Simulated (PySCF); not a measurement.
Al2(mu-Br)2(Cl)4 (Al2Br2Cl4), SMILES [Al]([Cl])([Br])[Cl].[Br][Al]([Cl])[Cl] (of the two monomers; the molecule is their bridged dimer), neutral, multiplicity 1.

Geometry optimised at PBE0-D3(BJ)/def2-SVP. The isomer is the one that the SMILES or the coordinates give; other isomers of the formula were not compared.

The numbers are results of TDA-PBE/def2-SVPD (PySCF), not measurements.

Vertical excitations. The molecule is in vacuum. State labels are in the subgroup C2v.

| state | symmetry | energy (eV) | λ (nm) | f | main pairs |
|---|---|---|---|---|---|
| S1 | B1 | 5.79 | 214 | 0.000 | HOMO→LUMO 98 % |
| S2 | A1 | 5.84 | 212 | 0.000 | HOMO→LUMO+1 91 % |
| S3 | A2 | 5.87 | 211 | 0.000 | HOMO−1→LUMO 99 % |
| S4 | B2 | 5.93 | 209 | 0.000 | HOMO−1→LUMO+1 98 % |
| S5 | A1 | 5.97 | 208 | 0.000 | HOMO−2→LUMO 92 % |
| S6 | B1 | 6.03 | 205 | 0.000 | HOMO−2→LUMO+1 98 % |
| T1 | B1 | 5.68 | 218 | 0 | HOMO→LUMO 97 % |
| T2 | A1 | 5.72 | 217 | 0 | HOMO→LUMO+1 95 % |
Triplets are in the Tamm–Dancoff approximation.
